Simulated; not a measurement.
Reactions of `CB(Cl)OC(C)=O`.

Computed with an electronic-structure code on PBE0-D4/def2-TZVP structures; ΔE is electronic, products minus reactants. CCSD(T)/CBS adds triple-zeta CCSD(T) − MP2 to the extrapolated MP2 energy (def2 sets, frozen cores). This one scheme is used for every species. Functionals use def2-TZVPP. Triplets are unrestricted, without spin–orbit coupling. For Br, Se outer-core shells are correlated without core-valence functions, which leaves a few kJ/mol of doubt a bond. Scalar relativity is left out up to krypton. One conformer a species, not always the lowest. Close contacts that the SMILES don't draw, and that count in the energies: Br···B 2.47 Å in `CBCBr`.

```tsv
reaction	CCSD(T)/CBS(def2) (kJ/mol)
`CB(Cl)OC(C)=O` + `N=C=O` → `CB(Cl)N=C=O` + acetic acid	-5
`CB(Cl)OC(C)=O` + silanol → `CB(Cl)O[SiH3]` + acetic acid	-41
`CB(Cl)OC(C)=O` + H₂Se → `CB(Cl)[SeH]` + acetic acid	?
`CB(Cl)OC(C)=O` + `CBCBr` → `CB(Cl)CBr` + `CBOC(C)=O`	-5
`CB(Cl)OC(C)=O` → `CC(=O)OBCl` + `[CH2]` (triplet)	487
`CB(Cl)OC(C)=O` → `CB(C)Cl` + carbon dioxide	72
`CB(Cl)OC(C)=O` + `BC(C)C` → `CBC(C)C` + `CC(=O)OBCl`	1
`CB(Cl)OC(C)=O` + H₂ → `CBCl` + acetic acid	82
`CB(Cl)OC(C)=O` + HBr → `CB(Cl)Br` + acetic acid	?
`CB(Cl)OC(C)=O` + CH₃NH₂ → `CNB(C)Cl` + acetic acid	?
```

Task: Fill in the missing values. (Estimate.)

Result: the program gave: `CB(Cl)OC(C)=O` + H₂Se → `CB(Cl)[SeH]` + acetic acid: +26.4 kJ/mol; `CB(Cl)OC(C)=O` + HBr → `CB(Cl)Br` + acetic acid: +20.8 kJ/mol; `CB(Cl)OC(C)=O` + CH₃NH₂ → `CNB(C)Cl` + acetic acid: -39.7 kJ/mol.

Largest T1 diagnostic: 0.018, for `O=C=O`.

Wall-clock times of runs on species here (2 to 16 atoms): PBE0-D4/def2-TZVPP single point (23 runs), 0.05 to 16 s each on 2 to 4 threads, plus one NVIDIA H100 GPU for one of the runs; PBE0-D4/def2-TZVP vibrational analysis (21 runs), 0.15 s to 5.3 min each on 2 to 4 threads, plus one NVIDIA H100 GPU for one of the runs. They ran on various AMD EPYC, Arm Neoverse and Intel Xeon processors (where recorded). Some hosts and some GPUs were shared with other jobs. The program was a development build.
